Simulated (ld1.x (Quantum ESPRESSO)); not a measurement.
## nobelium TM: all-electron and pseudo phase curves

* Element: No
* Generator: ld1.x (Quantum ESPRESSO) 7.5
* Type: norm-conserving Troullier–Martins (Kleinman–Bylander form)
* Functional: BP86
* Relativity: scalar-relativistic
* Frozen core: [Xe] 4f14 5d10
* Valence charge: 24
* Reference configuration: 5f14 6s2 6p6 6d0 7s1.75 7p0.25
* Partial waves: 6p (bound): rc 2.00 bohr; 6d (bound, empty): rc 4.20 bohr; 5f (bound): rc 1.45 bohr; 6s (bound): rc 1.40 bohr
* Local potential: the s channel
* Core correction: Bessel-smoothed model core inside 0.95 bohr

Occupied shells without a wave of their own: 7p, 7s. They enter only through the test configuration that unscreens the potential, and ld1.x also counts them in the model core charge.

The phase is arctan(r·u′/u) with u = r·R(r), unwrapped; energies in Ry, scanned from -7 to 5 Ry. A pole is an energy at which the radial function vanishes at the test radius. The pseudo phase is shifted by a multiple of π to meet the all-electron one at the reference energy, and phase errors are pseudo minus all-electron; the curves can meet again beyond the range given. Levels narrower than the energy grid can be missing from the lists of poles.

```tsv
channel	radius (bohr)	reference energy (Ry)	poles, all-electron	poles, pseudo	unbroken range about the reference energy with phases within 0.05 rad	phase error 1 Ry above the reference energy (rad)
s	4.57	-4.76	-0.03, 2.53	-0.05, 2.46	below -0.5	+0.000
p	4.57	-1.93	0.74, 3.68	0.72, 3.54	below 1.7	-0.000
d	4.57	-0.05	0.15, 2.05	0.16, 2.22	below 0.7	+0.257
f	4.57	-0.47	1.54, 4.04	1.54, 4.08	below 2.5	+0.001
```

ld1.x takes every shell without a wave as core, so the model core holds the 7p, 7s electrons as well and exchange and correlation see them twice. This cancels in the reference configuration, but the file is broken for other ones, and its errors say nothing about a proper core correction.

Phases in the d channel:

```tsv
E (Ry)	all-electron	pseudo
-7.00	1.488	1.488
-6.48	1.484	1.484
-5.96	1.481	1.481
-5.44	1.477	1.477
-4.92	1.472	1.472
-4.40	1.466	1.466
-3.88	1.459	1.459
-3.36	1.451	1.451
-2.84	1.440	1.440
-2.32	1.426	1.426
-1.80	1.406	1.406
-1.28	1.373	1.373
-0.76	1.308	1.308
-0.24	0.970	0.970
0.28	-1.699	-1.695
0.80	-2.468	-2.358
1.32	-4.461	-4.407
1.84	-4.672	-4.644
2.36	-4.766	-4.733
2.88	-4.880	-4.806
3.40	-5.458	-4.931
3.92	-7.571	-5.716
4.44	-7.758	-7.556
4.96	-7.823	-7.739
```

Timing: the calculation behind this took 2.9 s of wall time on one thread (processor not recorded).
